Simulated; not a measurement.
All-electron atom: Ba4+ in [Kr] 4d10 5s1.5 5p4 6s0.5 (fractional occupations, a model configuration).

All-electron calculation, scalar-relativistic Kohn-Sham, PBE, spin-polarised, spherical densities, point nucleus; open shells are filled with parallel spins first (spin-orbit coupling, left out, can overturn this in heavy ions). Program: a radial shooting solver on a logarithmic mesh with Libxc functionals.

Energy parts (Ry):
total: -16262.3415
kinetic: 17168.8036
electron-nucleus: -39187.9594
Hartree: 6149.0990
exchange-correlation: -392.2847

Orbitals (lengths in bohr, moments of r in powers of bohr; <r^-3> diverges for s and p1/2; r(max) is where P^2 peaks):
| orbital | occ. | eigenvalue (Ry) | <r^-3> | r(max) |
|---|---|---|---|---|
| 1s up | 1 | -2741.855 | - | 0.01642 |
| 1s down | 1 | -2741.841 | - | 0.01642 |
| 2s up | 1 | -436.0954 | - | 0.09287 |
| 2s down | 1 | -436.0882 | - | 0.09287 |
| 2p up | 3 | -391.3773 | 7026 | 0.07463 |
| 2p down | 3 | -391.3666 | 7026 | 0.07463 |
| 3s up | 1 | -94.58860 | - | 0.2663 |
| 3s down | 1 | -94.57685 | - | 0.2663 |
| 3p up | 3 | -80.25386 | 1382 | 0.2606 |
| 3p down | 3 | -80.24083 | 1382 | 0.2606 |
| 3d up | 5 | -59.44074 | 189.9 | 0.2151 |
| 3d down | 5 | -59.42831 | 190.0 | 0.2151 |
| 4s up | 1 | -21.10681 | - | 0.6246 |
| 4s down | 1 | -21.08033 | - | 0.6249 |
| 4p up | 3 | -16.47839 | 289.6 | 0.6532 |
| 4p down | 3 | -16.45022 | 289.7 | 0.6534 |
| 4d up | 5 | -9.75576 | 32.10 | 0.6943 |
| 4d down | 5 | -9.71638 | 32.28 | 0.6942 |
| 5s up | 1 | -5.42501 | - | 1.442 |
| 5s down | 0.5 | -5.23104 | - | 1.433 |
| 5p up | 3 | -4.20967 | 48.35 | 1.603 |
| 5p down | 1 | -4.01119 | 48.37 | 1.599 |
| 6s up | 0.5 | -2.15338 | - | 3.091 |
| 6s down | 0 | -2.04874 | - | 3.109 |

The highest occupied level is 6s up at -29.298 eV. Spin moment in Bohr magnetons: 3. The density falls to 0.001 e/bohr^3 at r = 3.87 bohr.

Timing: the run behind this took 0.27 s on one thread of AMD EPYC 7R43. The host was shared with other jobs, which can slow a run.
